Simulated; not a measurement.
All-electron atom: Es86+ in [Ne] 3s2 3p1. Calculated with a radial shooting solver on a logarithmic mesh with Libxc functionals: scalar-relativistic Kohn-Sham, exchange-only LDA, spin-polarised, spherical densities, point nucleus; open shells are filled with parallel spins first (spin-orbit coupling, left out, can overturn this in heavy ions).

Unscreened Slater integrals over Kohn-Sham orbitals (cm^-1). They are taken over the spin-up orbitals.

F0(3p,3p): 1560500
F2(3p,3p): 772420
F0(3p,3s): 1575100
G1(3p,3s): 1021900
F0(3p,2p): 2067500
F2(3p,2p): 542230
G0(3p,2p): 221830
G2(3p,2p): 245850
F0(3p,2s): 2036500
G1(3p,2s): 179470
F0(3s,3s): 1594400
F0(3s,2p): 2073700
G1(3s,2p): 226950
F0(3s,2s): 2058800
G0(3s,2s): 185560
F0(2p,2p): 4166100
F2(2p,2p): 1951900
F0(2p,2s): 4016700
G1(2p,2s): 2357700
F0(2s,2s): 3941000

Derived for the open shells (J is the average intra-shell exchange parameter used in DFT+U). 3p: J = F2/5 = 154500 cm^-1.

Time and hardware: the run behind this took 0.13 s on one thread (processor not recorded).
